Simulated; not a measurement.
Input (RPA@PBE/def2-QZVPP): A basis named .json is the Basis Set Exchange file of that set.

Input:
```yaml
crystal:
  periodic: [false, false, false]
  atoms:
    - {symbol: Y, position_ang: [0.37535354, -0.02463110, 0.35486611]}
    - {symbol: Cl, position_ang: [1.05258520, 0.39262530, -1.95052497]}
    - {symbol: Cl, position_ang: [-1.91369039, -0.33611866, 1.13642036]}
basis:
  gaussian:
    orbitals: def2-QZVPP.json
hamiltonian:
  xc: pbe
magnetization: {spin_polarized: true, initial_magnetization: 1}
correlation: {method: rpa, electrons: outside_noble_gas}
```

Output:

```
WARN dft: RAYON_NUM_THREADS=1 ignored (pool sized by the plan → 1); use --threads N
Functional definition: PBE
integrals: 0.50 GiB planned
1316 factors; integrals over basis functions are off by at most 6.3e-4 eV
mean field: 1.08 GiB planned
mean field evaluation 1: about -26081.3853 eV, gradient 2.0e1 eV
mean field evaluation 2: about -26081.3846 eV, gradient 2.0e1 eV
mean field evaluation 4: about -26083.1420 eV, gradient 7.9e0 eV
mean field evaluation 8: about -26083.5092 eV, gradient 1.1e-1 eV
mean field evaluation 16: about -26083.5093 eV, gradient 4.8e-5 eV
mean field evaluation 32: about -26082.6839 eV, gradient 3.5e-6 eV
mean field evaluation 64: about -26083.5058 eV, gradient 2.4e-1 eV
mean field -26083.50928531 eV, -958.5512861974 hartree, gradient 3.2e-6 eV, S^2 0.750917; 8 other end points of the search recorded, 0 dependent functions left out
14 core orbitals not correlated
reference -26043.21584261 eV, -957.0705294902 hartree; 9, 8 occupied and 198, 199 virtual orbitals, 1316 factors
Total energy: -26064.95286129 eV, -957.8693501928 hartree
```
